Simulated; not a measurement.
A set of 12 reactions (hydrolysis), with CCSD(T)/CBS values in kJ/mol:

| reaction | ΔE |
| --- | --- |
| `COB(C)F` + H₂O → CH₃OH + `CB(O)F` | -0.2 |
| `[OH][Al]([F])[SH]` + H₂O → `[OH][Al]([OH])[SH]` + H–F | 49.3 |
| `C[S][Sn][OH]` + H₂O → `[OH][Sn][OH]` + CH₃SH | 23.1 |
| `[NH2][Mg][Cl]` + H₂O → `[NH2][Mg][OH]` + HCl | 85.1 |
| `C[S][Ti]([Cl])([Cl])[Cl]` + H₂O → `C[S][Ti]([OH])([Cl])[Cl]` + HCl | 23.0 |
| `C=C(C)OC` + H₂O → `C=C(C)O` + CH₃OH | 20.1 |
| `[O]=[V]([OH])([F])[Cl]` + H₂O → `[O]=[V]([OH])([OH])[F]` + HCl | 19.3 |
| `F[BH][AlH2]` + H₂O → `OBF` + `[AlH3]` | -191.0 |
| `CC[Si](F)(F)Cl` + H₂O → `CCO` + `F[SiH](F)Cl` | 96.5 |
| `O[SiH2]C=S` + H₂O → `OC=S` + `O[SiH3]` | 41.0 |
| `[F][GeH2][F]` + H₂O → `[OH][GeH2][F]` + H–F | 25.1 |
| `C=CCCCCCC` + H₂O → `C=CCCO` + `CCCC` | 46.5 |

Isolated molecules relaxed with PBE0-D4/def2-TZVP; ΔE leaves out vibrations. CCSD(T)/CBS adds triple-zeta CCSD(T) − MP2 to the extrapolated MP2 energy (def2 sets, frozen cores). This one scheme is used for every species. DFT in def2-TZVPP. B3LYP here is the variant with VWN-RPA as its local correlation; programs differ in this. def2 core potentials past Kr. For Ge, Mg, Sn, Ti, V outer-core shells are correlated without core-valence functions, which leaves a few kJ/mol of doubt a bond. Scalar relativity is left out up to krypton. One conformer a species, not always the lowest.

Q: Give the mean, mean absolute and largest difference (level minus CCSD(T)/CBS, kJ/mol) for: PBE-D4, r2SCAN-D4, PBE0-D4, B3LYP-D4, ωB97X-V, PBE, r2SCAN, PBE0, B3LYP, HF/def2-TZVPP, CCSD/def2-TZVPP, SCS-MP2/def2-QZVPP, HF/CBS(def2), MP2/CBS(def2). (Estimate.)

A: Computed: 
```json
{"level": "PBE-D4", "mean": "-3.2", "mean absolute": "5.6", "largest": "-21.8"}
{"level": "r2SCAN-D4", "mean": "-4.5", "mean absolute": "5.9", "largest": "-22.5"}
{"level": "PBE0-D4", "mean": "-2.0", "mean absolute": "4.8", "largest": "-16.7"}
{"level": "B3LYP-D4", "mean": "-4.6", "mean absolute": "5.6", "largest": "-17.7"}
{"level": "ωB97X-V", "mean": "-6.6", "mean absolute": "7.6", "largest": "-19.3"}
{"level": "PBE", "mean": "-6.0", "mean absolute": "7.7", "largest": "-26.8"}
{"level": "r2SCAN", "mean": "-5.3", "mean absolute": "6.8", "largest": "-23.8"}
{"level": "PBE0", "mean": "-4.5", "mean absolute": "6.3", "largest": "-21.2"}
{"level": "B3LYP", "mean": "-8.9", "mean absolute": "10.5", "largest": "-26.0"}
{"level": "HF/def2-TZVPP", "mean": "-10.1", "mean absolute": "14.9", "largest": "-24.5"}
{"level": "CCSD/def2-TZVPP", "mean": "-4.7", "mean absolute": "4.9", "largest": "-13.0"}
{"level": "SCS-MP2/def2-QZVPP", "mean": "-0.8", "mean absolute": "4.2", "largest": "14.6"}
{"level": "HF/CBS(def2)", "mean": "-9.5", "mean absolute": "14.9", "largest": "-24.3"}
{"level": "MP2/CBS(def2)", "mean": "3.9", "mean absolute": "5.9", "largest": "22.6"}
```

The largest T1 diagnostic in the set is 0.032, for `[O]=[V]([OH])([OH])[F]` (customary mark 0.02).

CCSD(T)/CBS is a level of theory with its own doubt, and the functionals carry their triple-zeta basis error, so these figures describe this set and don't rank the functionals.

Wall times of runs on species here (2 to 24 atoms): PBE-D4/def2-TZVPP single point (33 runs), 0.2 to 5.5 s each on 2 to 8 threads, plus one NVIDIA H100 GPU for 2 of the runs; B3LYP-D4/def2-TZVPP single point (33 runs), 0.25 to 7 s each on 2 to 8 threads, plus one NVIDIA H100 GPU for 2 of the runs; wB97X-V/def2-TZVPP single point (33 runs), 0.4 to 12 s each on 2 to 8 threads, plus one NVIDIA H100 GPU for 2 of the runs; CCSD(T)/def2-QZVPP single point (10 runs), 0.75 to 87 s each on 2 to 4 threads, plus one NVIDIA H100 GPU for 2 of the runs; MP2/def2-QZVPP single point (23 runs), 2.5 to 35 s each on 2 to 8 threads, plus one NVIDIA H100 GPU for 3 of the runs; PBE0-D4/def2-TZVP vibrational analysis (29 runs), 0.8 s to 3.8 min each on 2 to 8 threads. They ran on various AMD EPYC, Arm Neoverse and Intel Xeon processors (where recorded). Some hosts and some GPUs were shared with other jobs. The program was a development build.
